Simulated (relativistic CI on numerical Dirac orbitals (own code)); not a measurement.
**Slater and spin-orbit integrals, Mt17+**

Calculated at this level of theory: Dirac-Coulomb-Breit CI, separate exchange-only KLI orbitals for each configuration, a model potential for QED, unscaled Slater integrals (own radial code, finite nucleus).

Slater integrals F^k, G^k are unscaled and averaged over j, outside the closed core [Xe] 4f14 5d10 6p6; ζ comes from projecting the Hamiltonian with its Breit term on Σ l·s of the shell.

- 5f6 6s2: F^2(5f,5f) = 149370, F^4(5f,5f) = 100980, F^6(5f,5f) = 75670, ζ(5f) = 13821 cm⁻¹; <r>(5f) = 0.6841, <r^2>(5f) = 0.5345 (bohr units).
- 5f8: F^2(5f,5f) = 148000, F^4(5f,5f) = 99978, F^6(5f,5f) = 74876, ζ(5f) = 13471 cm⁻¹; <r>(5f) = 0.6905, <r^2>(5f) = 0.5449 (bohr units).
- 5f7 6s: F^2(5f,5f) = 148690, F^4(5f,5f) = 100480, F^6(5f,5f) = 75274, ζ(5f) = 13645, G^3(5f,6s) = 58970 cm⁻¹; <r>(5f) = 0.6873, <r^2>(5f) = 0.5397, <r>(6s) = 0.9051, <r^2>(6s) = 0.9082 (bohr units).

Averages of the first 7 configurations, taken without configuration mixing, which lowers the lowest level and can move excited configurations by several eV; other configurations of the list can lie among them:

| Configuration | Parity | States | Average energy above the lowest level (eV) |
| --- | --- | --- | --- |
| 5f6 6s2 | even | 3003 | 26.9 |
| 5f8 | even | 3003 | 113.7 |
| 5f7 6s | odd | 6864 | 69.1 |
| 5f5 6s2 7s | odd | 4004 | 193.1 |
| 5f4 6s2 7s2 | even | 1001 | 368.7 |
| 5f5 6s2 8s | odd | 4004 | 279.7 |
| 5f6 7s2 | even | 3003 | 444.3 |

Time and hardware: the calculation behind this took 1.5 s of wall time on one thread (processor not recorded).
